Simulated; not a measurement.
All-electron atom: the nobelium ion No3+ in [Rn] 5f13. Method: scalar-relativistic Kohn-Sham, BLYP, spin-polarised, spherical densities, point nucleus; open shells are filled with parallel spins first (spin-orbit coupling, left out, can overturn this in heavy ions); computed with a radial shooting solver on a logarithmic mesh with Libxc functionals. Some entries of the table are withheld. Estimate them.

orbital  occ.  eigenvalue (hartree)  <r> (bohr)
1s down     1             -5531.461     0.01157
1s up       1             -5531.461     0.01157
2s up       1             -1078.570     0.04856
2s down     1             -1078.570     0.04856
2p up       3             -855.8102     0.04692
2p down     3             -855.8099     0.04692
3s up       1             -281.6642      0.1258
3s down     1             -281.6584      0.1258
3p up       3             -221.3418      0.1329
3p down     3             -221.3354      0.1329
3d up       5             -177.8464      0.1216
3d down     5             -177.8413      0.1216
4s up       1             -76.62263      0.2698
4s down     1             -76.61884      0.2698
4p up       3             -57.04722      0.2960
4p down     3             -57.04412      0.2960
4d up       5             -40.47246      0.3057
4d down     5             -40.46896      0.3057
4f up       7             -23.92660      0.2945
4f down     7             -23.92100      0.2945
5s up       1             -18.60164      0.5445
5s down     1             -18.58466      0.5443
5p up       3             -12.29211      0.6209
5p down     3             -12.27068      0.6207
5d up       5              -6.55857      0.7148
5d down     5              -6.53456      0.7146
6s up       1              -3.47398       1.189
6s down     1              -3.45502       1.191
6p up       3              -2.00797       1.507
6p down     3              -1.99523       1.511
5f up       7              -1.35105         (1)
5f down     6              -1.32872         (2)

Answer. 
(1) 5f up <r> (bohr): 1.006
(2) 5f down <r> (bohr): 1.010

Time and hardware: the calculation behind this took 0.52 s of wall time on one thread (processor not recorded).
